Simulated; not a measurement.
A set of 12 reactions (ligand exchange), with CCSD(T)/CBS values in kJ/mol:

| reaction | ΔE |
| --- | --- |
| `[F][Al]([SiH3])[Cl]` + `N=C=O` → `O=C=[N][Al]([F])[Cl]` + SiH₄ | -126.5 |
| `O[SiH2]B(F)Cl` + `CC(C)N` → `CC(C)NB(F)Cl` + `O[SiH3]` | -149.8 |
| `O[SiH2]C[Si](O)(F)F` + `F[Si](S)(Cl)Cl` → `O[SiH2]S[Si](F)(Cl)Cl` + `C[Si](O)(F)F` | -62.0 |
| `C[CH](F)[ZnH]` + H–F → `[F][ZnH]` + `CCF` | -132.6 |
| `C[CH2][Zn][CH3]` + `N=CO` → `[CH3][Zn][O]C=N` + `CC` | -83.9 |
| `C[SiH](F)[SiH2]S` + `OCS` → `OCS[SiH2]S` + `C[SiH2]F` | -86.0 |
| `[AlH2][SiH3]` + `C/C=C/N` → `C/C=C\[NH][AlH2]` + SiH₄ | -105.4 |
| `B[CH2][SnH3]` + `N=C=O` → `O=C=[N][SnH3]` + `BC` | -31.7 |
| `[SiH3][SiH2][SiH]1[CH2][AlH]1` + `BNC` → `BN(C)[SiH2][SiH3]` + `[CH2]1[AlH][SiH2]1` | -10.7 |
| `CBCBr` + `OC=[Se]` → `CBOC=[Se]` + `CBr` | -107.9 |
| `C[SiH2][SiH2][AlH2]` + H₂S → `[AlH2][SiH2]S` + `C[SiH3]` | -44.9 |
| `[SiH3]C#C[SiH2]Cl` + `NBO` → `NBO[SiH2]Cl` + `C#C[SiH3]` | -68.3 |

Isolated molecules relaxed with PBE0-D4/def2-TZVP; ΔE leaves out vibrations. CBS: MP2 limit from def2 TZ/QZ plus the TZ coupled-cluster correction, frozen cores. This one scheme is used for every species. Double bonds are as drawn, so ΔE can hold a change between cis and trans. Functionals use def2-TZVPP. B3LYP here is the variant with VWN-RPA as its local correlation; programs differ in this. def2 core potentials past Kr. For Br, Se, Sn outer-core shells are correlated without core-valence functions, which leaves a few kJ/mol of doubt a bond. Scalar relativity is left out up to krypton. Each species was taken in one conformer, which may not be the lowest. Close contacts that the SMILES don't draw, and that count in the energies: Br···B 2.47 Å in `CBCBr`.

Question: Give the mean, mean absolute and largest difference (level minus CCSD(T)/CBS, kJ/mol) for: PBE-D4, B3LYP-D4, ωB97X-V, ωB97M-V, B2PLYP, PBE0, MP2/def2-TZVPP, CCSD/def2-TZVPP, CCSD(T)/def2-TZVPP, HF/def2-QZVPP, MP2/def2-QZVPP, SCS-MP2/def2-QZVPP, HF/CBS(def2), MP2/CBS(def2). (Estimate.)

Answer: Computed: 
```
             level   mean  mean absolute  largest
            PBE-D4   11.7           12.1     26.0
          B3LYP-D4   -1.0            1.9     -5.1
           ωB97X-V   -0.3            2.9     -9.8
           ωB97M-V   -1.2            2.5      6.0
            B2PLYP   -3.0            3.1     -7.7
              PBE0    7.7            7.9     18.4
    MP2/def2-TZVPP   -3.8            5.5    -12.8
   CCSD/def2-TZVPP   -1.5            3.3     -7.0
CCSD(T)/def2-TZVPP    0.1            1.7      3.8
     HF/def2-QZVPP  -16.1           17.3    -40.1
    MP2/def2-QZVPP   -4.2            5.3    -12.5
SCS-MP2/def2-QZVPP   -6.2            6.2    -12.8
      HF/CBS(def2)  -16.2           17.5    -40.1
     MP2/CBS(def2)   -3.9            5.5    -11.6
```

The largest T1 diagnostic in the set is 0.018, for `N=C=O` (customary mark 0.02).

CCSD(T)/CBS is a level of theory with its own doubt, and the functionals carry their triple-zeta basis error, so these figures describe this set and don't rank the functionals.

Wall-clock times of runs on species here (2 to 15 atoms): PBE-D4/def2-TZVPP single point (46 runs), 0.2 to 18 s each on 2 to 4 threads, plus one NVIDIA H100 GPU for 3 of the runs; B3LYP-D4/def2-TZVPP single point (46 runs), 0.25 to 16 s each on 2 to 4 threads, plus one NVIDIA H100 GPU for 3 of the runs; wB97X-V/def2-TZVPP single point (46 runs), 0.4 to 20 s each on 2 to 4 threads, plus one NVIDIA H100 GPU for 3 of the runs; CCSD(T)/def2-QZVPP single point (11 runs), 0.75 s to 9.2 min each on 2 threads, plus one NVIDIA H100 GPU for 5 of the runs; PBE0-D4/def2-TZVP relaxation (46 runs), 0.6 s to 1.9 min each on 2 to 4 threads, plus one NVIDIA H100 GPU for 4 of the runs; PBE0-D4/def2-TZVP vibrational analysis (34 runs), 1.2 s to 5.9 min each on 2 to 4 threads, plus one NVIDIA H100 GPU for one of the runs. They ran on various AMD EPYC, Arm Neoverse and Intel Xeon processors (where recorded). Some hosts and some GPUs were shared with other jobs. The program was a development build.
